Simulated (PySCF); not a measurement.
Intended: C₂HCl₂ (SMILES Cl/[C]=C/Cl), doublet, at a GFN2-xTB geometry, TPSS/def2-SVP in PySCF.

PySCF was given this input:
```python
from pyscf import gto, scf, dft

mol = gto.M(
    atom='''
Cl    2.16005882    0.01154482    0.03119943
C     0.53658145   -0.21877413   -0.00182390
C    -0.54364122    0.50507946    0.01409096
Cl   -2.12231657   -0.20620724   -0.03907175
H    -0.59925964    1.59142901    0.06022701
''',
    basis='def2-svp',
    spin=1,
    verbose=4,
)

mf = dft.UKS(mol)
mf.xc = ',tpss'
mf.kernel()
```

Output, abridged:

```
PySCF version 2.14.0

[INPUT] verbose = 4
[INPUT] num. atoms = 5
[INPUT] num. electrons = 47
[INPUT] charge = 0
[INPUT] spin (= nelec alpha-beta = 2S) = 1
[INPUT] symmetry False subgroup None
[INPUT] Mole.unit = angstrom
[INPUT] Symbol           X                Y                Z      unit          X                Y                Z       unit  Magmom
[INPUT]  1 Cl     2.160058820000   0.011544820000   0.031199430000 AA    4.081919582751   0.021816547957   0.058958377943 Bohr   0.0
[INPUT]  2 C      0.536581450000  -0.218774130000  -0.001823900000 AA    1.013991984022  -0.413423188840  -0.003446671479 Bohr   0.0
[INPUT]  3 C     -0.543641220000   0.505079460000   0.014090960000 AA   -1.027333015824   0.954461850543   0.026628055232 Bohr   0.0
[INPUT]  4 Cl    -2.122316570000  -0.206207240000  -0.039071750000 AA   -4.010597066926  -0.389675208502  -0.073834906707 Bohr   0.0
[INPUT]  5 H     -0.599259640000   1.591429010000   0.060227010000 AA   -1.132436597105   3.007364975588   0.113812554201 Bohr   0.0

nuclear repulsion = 165.36163786044
number of shells = 31
number of NR pGTOs = 127
number of NR cGTOs = 69
basis = def2-svp
ecp = {}

******** <class 'pyscf.dft.uks.UKS'> ********
method = UKS
initial guess = minao
damping factor = 0
level_shift factor = 0
DIIS = <class 'pyscf.scf.diis.CDIIS'>
diis_start_cycle = 1
diis_space = 8
diis_damp = 0
SCF conv_tol = 1e-09
SCF conv_tol_grad = None
SCF max_cycles = 50
direct_scf = True
direct_scf_tol = 1e-13
number electrons alpha = 24  beta = 23
XC library pyscf.dft.libxc version 7.1.2
    S. Lehtola, C. Steigemann, M. J. T. Oliveira, and M. A. L. Marques,  SoftwareX 7, 1–5 (2018)
XC functionals = ,tpss
    J. Tao, J. P. Perdew, V. N. Staroverov, and G. E. Scuseria,  Phys. Rev. Lett. 91, 146401 (2003)
    J. P. Perdew, J. Tao, V. N. Staroverov, and G. E. Scuseria,  J. Chem. Phys. 120, 6898 (2004)
radial grids:
    Treutler-Ahlrichs [JCP 102, 346 (1995); DOI:10.1063/1.469408] (M4) radial grids

becke partition: Becke, JCP 88, 2547 (1988); DOI:10.1063/1.454033
pruning grids: <function nwchem_prune>
grids dens level: 3
symmetrized grids: False
atomic radii adjust function: <function treutler_atomic_radii_adjust>
small_rho_cutoff = 0
Set gradient conv threshold to 3.16228e-05
tot grids = 75808
init E= -931.363093177018

cycle= 1 E= -931.134238170858  delta_E= 0.229  |g|= 1.39  |ddm|= 6.04

cycle= 2 E= -930.950108473939  delta_E= 0.184  |g|= 1.37  |ddm|= 5.76

cycle= 3 E= -931.762568885735  delta_E= -0.812  |g|= 0.325  |ddm|= 2.57

cycle= 4 E= -931.78192273499  delta_E= -0.0194  |g|= 0.282  |ddm|= 1.22

cycle= 5 E= -931.829618273492  delta_E= -0.0477  |g|= 0.0371  |ddm|= 0.512

cycle= 6 E= -931.830127009876  delta_E= -0.000509  |g|= 0.0176  |ddm|= 0.0802

cycle= 7 E= -931.830282981365  delta_E= -0.000156  |g|= 0.0079  |ddm|= 0.0489

cycle= 8 E= -931.830314716742  delta_E= -3.17e-05  |g|= 0.00263  |ddm|= 0.0195

cycle= 9 E= -931.830318527158  delta_E= -3.81e-06  |g|= 0.000787  |ddm|= 0.00513

cycle= 10 E= -931.83031884357  delta_E= -3.16e-07  |g|= 0.000121  |ddm|= 0.00167

cycle= 11 E= -931.830318851649  delta_E= -8.08e-09  |g|= 2.86e-05  |ddm|= 0.000321

cycle= 12 E= -931.83031885218  delta_E= -5.31e-10  |g|= 3.9e-06  |ddm|= 6.73e-05

Extra cycle  E= -931.830318852163  delta_E= 1.75e-11  |g|= 6.65e-06  |ddm|= 2.78e-05
converged SCF energy = -931.830318852163  <S^2> = 0.7501402  2S+1 = 2.0001402
```

**Question.** What went wrong, and how is it mended?

**Answer.** A comma was put ahead of the name, which keeps the correlation part alone. The run ends without an error, but with the wrong result: -931.83032 Eh against -996.81329 Eh for the correct input (64.98 Eh). Signs: functional in use ,tpss in place of tpss; <S^2> 0.75 in place of 0.76. Mend: 'tpss'.
```diff
 mf = dft.UKS(mol)
-mf.xc = ',tpss'
+mf.xc = 'tpss'
 mf.kernel()
```
